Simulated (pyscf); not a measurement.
# Group migration: F–C•(F)–Si(F)(F)–O–Si(F)(F)–F -> F–Si•(F)–C(F)(F)–O–Si(F)(F)–F

Gas phase, doublet surface, charge 0. Bonds broken: Si4–O7. Bonds formed: C2–O7. Structures and frequencies: ωB97X-D3(BJ)/def2-SVP in PySCF.

Transition state (Å):

```xyz
11

F     -0.0565     2.0260    -0.5430
C      0.1078     0.7427    -0.6542
F      1.2615     0.4131    -0.1505
Si    -1.3022    -0.5523    -1.2967
F     -0.2796    -1.8144    -1.3812
F     -2.7313    -1.2943    -0.9822
O     -1.0725     0.0616     0.4153
Si    -1.2087    -0.4156     1.9882
F     -0.0519     0.3081     2.8109
F     -1.0455    -1.9933     2.1033
F     -2.6242     0.0131     2.5740
```

One imaginary mode, 276i cm⁻¹; descent along it reached the two sides named.

| bond | change | reactant side (Å) | saddle | product side |
|---|---|---|---|---|
| Si4–O7 | breaks | 1.634 | 1.833 | 2.7 |
| C2–O7 | forms | 2.9 | 1.732 | 1.365 |

Electronic energies relative to the reactant's lowest minimum found (kJ/mol):

| level | barrier | reaction energy | reverse barrier |
|---|---|---|---|
| ωB97X-D3(BJ)/def2-TZVP | 298.0 | +179.6 | 118.4 |
| PBE/def2-TZVP | 260.0 | +153.9 | 106.1 |
| r²SCAN/def2-TZVP | 278.0 | +172.4 | 105.6 |
| B3LYP-D3(BJ)/def2-TZVP | 289.5 | +174.6 | 115.0 |
| PBE0-D3(BJ)/def2-TZVP | 282.7 | +165.6 | 117.1 |
| M06-2X/def2-TZVP | 284.0 | +170.3 | 113.7 |
| ωB97M-D3(BJ)/def2-TZVP | 290.0 | +177.9 | 112.1 |
| HF/def2-TZVP | 342.6 | +201.1 | 141.5 |

With ωB97M-D3(BJ)/def2-TZVP energies and thermal terms (ideal gas, 1 atm, RRHO with modes under 100 cm⁻¹ raised to 100, one conformer, R ln 2 for chiral ones without a mode under 150 cm⁻¹), in kJ/mol:

```
T (K)    ΔH‡    ΔG‡      ΔH      ΔG
-----  -----  -----  ------  ------
298    284.9  289.1  +178.6  +180.9
600    283.1  294.0  +177.9  +183.5
900    281.1  299.9  +177.8  +186.3
1200   279.0  306.4  +177.8  +189.2
```

F–C•(F)–Si(F)(F)–O–Si(F)(F)–F lies 21.5 kJ/mol over its isomer F–C•(O–Si(F)(F)–F)–Si(F)(F)–F (electronic energy, ωB97M-D3(BJ)/def2-TZVP). F–Si•(F)–C(F)(F)–O–Si(F)(F)–F lies 199.4 kJ/mol over its isomer F–C•(O–Si(F)(F)–F)–Si(F)(F)–F (electronic energy, ωB97M-D3(BJ)/def2-TZVP). This is the saddle that the search found; another between the same sides may lie lower.
